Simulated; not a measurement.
A set of 12 reactions (group exchange), with CCSD(T)/CBS values in kJ/mol:

| reaction | ΔE |
| --- | --- |
| `COB(O)S` + `CC` → `CCB(O)OC` + H₂S | 60.9 |
| `CB(N)P` + `OCS` → `CBN` + `OCSP` | -6.4 |
| `CO[SiH](F)[Se]C` + `[CH3][GeH3]` → `[CH3][GeH2][Se]C` + `CO[SiH2]F` | 2.5 |
| `CCCBN` + `[BH2][GeH2][Br]` → `[BH2][GeH2][BH]N` + `CCCBr` | 116.4 |
| `CBC(F)Cl` + `C[SiH2]F` → `C[Si@H](F)[C@@H](F)Cl` + `BC` | 28.8 |
| `CC(=N)N` + `C=C` → `C=CC(C)=N` + NH₃ | -1.2 |
| `O=COCS` + `CCBr` → `O=CCCBr` + `OCS` | 58.5 |
| `CC(F)[SiH2]F` + CH₃OH → `OC[SiH2]F` + `CCF` | -8.8 |
| `FBO[SiH3]` + `FCCl` → `FBC(F)Cl` + `O[SiH3]` | 154.1 |
| `CC(O)[SeH]` + `CC=O` → `CC(=O)[SeH]` + `CCO` | -37.9 |
| `N[BH][GeH3]` + `C=C[SiH3]` → `C=C[SiH2]BN` + GeH₄ | 16.1 |
| `FC[CH](Cl)[GeH3]` + `C=C(C)F` → `C/C(F)=[CH]/[GeH3]` + `FCCCl` | -13.2 |

Gas-phase electronic energies from the program, PBE0-D4/def2-TZVP geometries. CCSD(T)/CBS is the MP2 limit (def2-TZVPP, def2-QZVPP) plus CCSD(T) − MP2 in def2-TZVPP, frozen cores. This one scheme is used for every species. DFT in def2-TZVPP. B3LYP here is the variant with VWN-RPA as its local correlation; programs differ in this. For Br, Ge, Se outer-core shells are correlated without core-valence functions, which leaves a few kJ/mol of doubt a bond. Scalar relativity is left out up to krypton. Each species was taken in one conformer, which may not be the lowest. Close contacts that the SMILES don't draw, and that count in the energies: Cl···B 2.39 Å in `CBC(F)Cl`.

Q: Give the mean, mean absolute and largest difference (level minus CCSD(T)/CBS, kJ/mol) for: PBE-D4, B3LYP-D4, ωB97X-V, ωB97M-V, B2PLYP, r2SCAN, PBE0, CCSD(T)/def2-TZVPP, HF/def2-QZVPP, MP2/def2-QZVPP, SCS-MP2/def2-QZVPP, HF/CBS(def2), MP2/CBS(def2), CCSD/CBS(def2). (Estimate.)

A: Computed: 
```csv
level,mean,mean absolute,largest
PBE-D4,-0.8,6.4,-13.9
B3LYP-D4,0.5,3.9,-8.8
ωB97X-V,1.4,3.3,9.7
ωB97M-V,1.3,2.8,9.7
B2PLYP,1.1,4.6,10.0
r2SCAN,1.4,6.1,-15.1
PBE0,1.1,5.1,11.6
CCSD(T)/def2-TZVPP,0.2,1.7,3.7
HF/def2-QZVPP,4.5,9.5,32.5
MP2/def2-QZVPP,0.6,2.0,4.5
SCS-MP2/def2-QZVPP,0.5,2.2,6.0
HF/CBS(def2),4.5,9.5,32.6
MP2/CBS(def2),0.5,1.8,5.0
CCSD/CBS(def2),0.6,1.9,4.8
```

The largest T1 diagnostic in the set is 0.015, for `O=COCS` (customary mark 0.02).

CCSD(T)/CBS is a level of theory with its own doubt, and the functionals carry their triple-zeta basis error, so these figures describe this set and don't rank the functionals.

Wall times of runs on species here (3 to 15 atoms): PBE-D4/def2-TZVPP single point (47 runs), 0.2 to 7.5 s each on 2 to 4 threads, plus one NVIDIA H100 GPU for 2 of the runs; B97M-V/def2-TZVPP single point (33 runs), 0.55 to 19 s each on 2 to 4 threads; MP2/def2-QZVPP single point (36 runs), 4.3 to 42 s each on 2 to 4 threads, plus one NVIDIA H100 GPU for 4 of the runs; PBE0-D4/def2-TZVP vibrational analysis (33 runs), 2.9 s to 7.1 min each on 2 to 4 threads. They ran on various AMD EPYC, Arm Neoverse and Intel Xeon processors (where recorded). Some hosts and some GPUs were shared with other jobs. The program was a development build.
